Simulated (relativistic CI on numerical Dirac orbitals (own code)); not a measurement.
## Th4+: 6p photoemission

Computed with this model: Dirac-Coulomb-Breit CI, orbitals from a KLI potential per configuration, QED by a radiative potential, multiplet model of photoemission in the sudden approximation, unscaled Slater integrals; configurations [Xe] 4f14 5d10 6s2 6p6 → [Xe] 4f14 5d10 6s2 6p5; 300 K; Lorentzian 0.56 eV and Gaussian 0.5 eV FWHM. Energies are those of the free ion, without screening or charge transfer. The energies are binding energies and can lie tens of eV above those of solids. S is read from ⟨S²⟩ = S(S + 1).

free ion: ground-state S = 0.00, centroid 60.59 eV. Peaks (eV, height): 57.6 (100), 66.5 (50).

Strongest unbroadened transitions for free ion:

```tsv
Energy (eV)	Relative strength
57.62	100.0
66.52	50.0
```
